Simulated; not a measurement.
Species: C₂H₄OSi, SMILES `O=C[C][SiH3]` (charge 0, multiplicity 3).

Q: Give a relaxed geometry from PBE0-D3(BJ)/def2-TZVP.

A: Several could match; the one computed here: the end point of this relaxation (other conformers can exist; outside a Z-matrix the atoms follow the SMILES, hydrogens last).
Cartesian coordinates (Å) in one orientation:
```xyz
8

O      2.775    -0.101     0.608
C      1.782    -0.112    -0.108
C      0.457     0.002     0.370
Si    -1.362     0.089     0.245
H      1.888    -0.215    -1.208
H     -1.810     1.385     0.812
H     -1.940    -1.034     1.024
H     -1.791    -0.013    -1.176
```
